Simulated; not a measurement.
Calculated with an electronic-structure code (gas phase, PBE0-D4/def2-TZVP geometries, no zero-point term in ΔE). CCSD(T)/CBS is the MP2 limit (def2-TZVPP, def2-QZVPP) plus CCSD(T) − MP2 in def2-TZVPP, frozen cores. Elements past krypton have def2 core potentials. For Sn outer-core shells are correlated without core-valence functions, which leaves a few kJ/mol of doubt a bond. Each species was taken in one conformer, which may not be the lowest.

`CC[O][SnH3]` + `C=[CH][AlH2]` → `[AlH2]/[CH]=[CH]/[SnH3]` + ethanol  (formal exchange of groups at the Sn–O bond)

```tsv
species	CCSD(T)/CBS(def2) energy (Eh)
`CC[O][SnH3]`	-370.09955
`C=[CH][AlH2]`	-321.08307
`[AlH2]/[CH]=[CH]/[SnH3]`	-536.28568
`CCO`	-154.88256
```

(1) Work out ΔE.

Largest T1 diagnostic among the species: 0.013.

## Answers

(1) ΔE = (-536.28568) + (-154.88256) − (-370.09955) − (-321.08307) = 0.01438 Eh = +37.8 kJ/mol.

In def2-TZVPP, CCSD(T) changes the Hartree–Fock value by −13.1 kJ/mol (the triples alone add −1.0 kJ/mol) and MP2 changes it by −13.9 kJ/mol.

Wall-clock times of runs on species here (8 to 12 atoms): PBE0-D4/def2-TZVPP single point (4 runs), 2.2 to 4.1 s each; CCSD(T)/def2-TZVPP single point (4 runs), 30 s to 4.6 min each. They ran on 2 to 4 threads of Arm Neoverse V1 (where recorded). Some hosts were shared with other jobs. The program was a development build.
